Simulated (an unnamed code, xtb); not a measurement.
## Two isomers of C2H5BN−

Structure I: `C[BH2-]C#N`, a singlet. Structure II: `[BH3-]CC#N`, a singlet. Both are isolated ions in the gas phase, relaxed with B3LYP-D3(BJ)/def2-SVPD.

I (Å):

```xyz
9

C    -0.0960    3.6379   -0.8345
C     0.9092    1.1907   -1.2477
B    -0.0651    2.3242   -1.8209
N     1.6211    0.3693   -0.8237
H    -0.7705    4.4153   -1.2373
H     0.8994    4.1050   -0.7184
H    -0.4555    3.3964    0.1829
H    -1.1922    1.8210   -1.9310
H     0.3426    2.6239   -2.9521
```

II (Å):

```yaml
atoms:
  - { symbol: C, position_ang: [0.2723, 2.2981, -1.8291] }
  - { symbol: C, position_ang: [0.2789, 1.0766, -1.0434] }
  - { symbol: B, position_ang: [-0.0648, 3.6952, -0.9652] }
  - { symbol: N, position_ang: [0.2813, 0.1044, -0.4028] }
  - { symbol: H, position_ang: [0.7907, 3.8616, -0.0856] }
  - { symbol: H, position_ang: [-1.1906, 3.6126, -0.4561] }
  - { symbol: H, position_ang: [-0.0332, 4.6412, -1.7700] }
  - { symbol: H, position_ang: [-0.4686, 2.1660, -2.6371] }
  - { symbol: H, position_ang: [1.2609, 2.3833, -2.3137] }
```

Runs give these differences E(II) − E(I): GFN2-xTB −4.0 kcal/mol; HF/STO-3G +25.9 kcal/mol (at GFN2-xTB geometries); r2SCAN-D4/def2-SVPD +18.5 kcal/mol (at GFN2-xTB geometries).

Question: Estimate E(II) − E(I) at the level CCSD(T)/def2-SVPD + ΔMP2/def2-TZVPPD.

Answer: Calculated at CCSD(T)/def2-SVPD + ΔMP2/def2-TZVPPD: E(II) − E(I) = +19.5 kcal/mol, so structure I lies lower.

The same difference at several levels:

```
                               level                geometry  E(II) − E(I) (kcal/mol)  departure from the last row (kcal/mol)  job, with rough time for the two
                            GFN2-xTB                GFN2-xTB                      −4.0                                   −23.5                      optimisation
                           HF/STO-3G                GFN2-xTB                     +25.9                                    +6.4              single point, 0.32 s
                 r2SCAN-D4/def2-SVPD                GFN2-xTB                     +18.5                                    −0.9               single point, 7.7 s
              B3LYP-D3(BJ)/def2-SVPD  B3LYP-D3(BJ)/def2-SVPD                     +18.3                                    −1.1                optimisation, 22 s
                        HF/def2-SVPD  B3LYP-D3(BJ)/def2-SVPD                     +19.9                                    +0.4           part of the CCSD(T) run
                       MP2/def2-SVPD  B3LYP-D3(BJ)/def2-SVPD                     +19.4                                     0.0           part of the CCSD(T) run
                   CCSD(T)/def2-SVPD  B3LYP-D3(BJ)/def2-SVPD                     +19.5                                     0.0                      single point
CCSD(T)/def2-SVPD + ΔMP2/def2-TZVPPD  B3LYP-D3(BJ)/def2-SVPD                     +19.5                                                        single point, 27 s
```

As drawn, II has 1 C–C, 1 B–H in place of 1 C–B, 1 C–H.

GFN2-xTB puts the two in the other order. The largest departure from CCSD(T)/def2-SVPD + ΔMP2/def2-TZVPPD is that of GFN2-xTB, 23.5 kcal/mol. The last row adds to CCSD(T) the change of the MP2 difference between the two basis sets, here 0.0 kcal/mol.

With harmonic frequencies from B3LYP-D3(BJ)/def2-SVPD (ideal gas, rigid rotor, one conformer each, 298.15 K, 1 atm): on the last row, ΔE + ΔZPE = +18.6, ΔH = +18.6, ΔG = +18.8 kcal/mol.

The correlated steps freeze 4 core orbitals. Codes used: unnamed code, xtb 6.7.1; the last row on 2 threads of Intel(R) Xeon(R) Platinum 8259CL CPU @ 2.50GHz (Skylake/Cascade Lake) on a shared host.
